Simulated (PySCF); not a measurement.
NO, doublet, at the geometry optimised at the base level. Base run: PySCF with PBE/3-21G, frequencies.

Here is a job for PySCF.
```python
from pyscf import gto, scf, dft
from pyscf.hessian import thermo

mol = gto.Mole()
mol.atom = '''
    N    -0.00000000   -0.00000000   -0.64758370
    O     0.00000000    0.00000000    0.56663574
'''
mol.basis = '3-21g'
mol.spin = 1
mol.verbose = 3
mol.build()

mf = dft.UKS(mol)
mf.xc = 'pbe'
mf.kernel()
hess = mf.Hessian().kernel()
freq = thermo.harmonic_analysis(mf.mol, hess)
print('frequencies / cm-1', freq['freq_wavenumber'].round(1))
th = thermo.thermo(mf, freq['freq_au'], 298.15, 101325)
thermo.dump_thermo(mf.mol, th)
```

The base run was repeated with changes; each row names its change, and settings that it needs were set with it.

```json
[
 {"change": "base", "lowest frequency (cm⁻¹, imaginary negative)": "1548", "highest frequency (cm⁻¹)": "1548", "ZPE (kcal/mol)": "2.21", "G - E (kcal/mol)": "-10.40", "S (cal/mol/K)": "49.3", "symmetry number": "1"},
 {"change": "pressure (Pa) = 100", "lowest frequency (cm⁻¹, imaginary negative)": "1548", "highest frequency (cm⁻¹)": "1548", "ZPE (kcal/mol)": "2.21", "G - E (kcal/mol)": "-14.50", "S (cal/mol/K)": "63.0", "symmetry number": "1"},
 {"change": "basis, same geometry = cc-pVDZ", "lowest frequency (cm⁻¹, imaginary negative)": "1587", "highest frequency (cm⁻¹)": "1587", "ZPE (kcal/mol)": "2.27", "G - E (kcal/mol)": "-10.34", "S (cal/mol/K)": "49.3", "symmetry number": "1"},
 {"change": "geometry = optimised, then displaced by 0.05 Å", "lowest frequency (cm⁻¹, imaginary negative)": "1239", "highest frequency (cm⁻¹)": "1239", "ZPE (kcal/mol)": "1.77", "G - E (kcal/mol)": "-10.90", "S (cal/mol/K)": "49.5", "symmetry number": "1"},
 {"change": "temperature (K) = 400", "lowest frequency (cm⁻¹, imaginary negative)": "1548", "highest frequency (cm⁻¹)": "1548", "ZPE (kcal/mol)": "2.21", "G - E (kcal/mol)": "-15.52", "S (cal/mol/K)": "51.3", "symmetry number": "1"},
 {"change": "geometry = the start, not optimised at this level", "lowest frequency (cm⁻¹, imaginary negative)": "1911", "highest frequency (cm⁻¹)": "1911", "ZPE (kcal/mol)": "2.73", "G - E (kcal/mol)": "-9.82", "S (cal/mol/K)": "49.1", "symmetry number": "1"},
 {"change": "grids.level = 5", "lowest frequency (cm⁻¹, imaginary negative)": "1548", "highest frequency (cm⁻¹)": "1548", "ZPE (kcal/mol)": "2.21", "G - E (kcal/mol)": "-10.40", "S (cal/mol/K)": "49.3", "symmetry number": "1"},
 {"change": "basis, same geometry = STO-3G", "lowest frequency (cm⁻¹, imaginary negative)": "2007", "highest frequency (cm⁻¹)": "2007", "ZPE (kcal/mol)": "2.87", "G - E (kcal/mol)": "-9.74", "S (cal/mol/K)": "49.2", "symmetry number": "1"},
 {"change": "grids.level = 1", "lowest frequency (cm⁻¹, imaginary negative)": "1550", "highest frequency (cm⁻¹)": "1550", "ZPE (kcal/mol)": "2.22", "G - E (kcal/mol)": "-10.39", "S (cal/mol/K)": "49.3", "symmetry number": "1"}
]
```

Harmonic values, unscaled, for an ideal gas; the base geometry was optimised at the base level, and rows that don't name a geometry use it.

Open shells are given as the SCF converged; they aren't shown to be the lowest states, and a large step between rows can be another state.
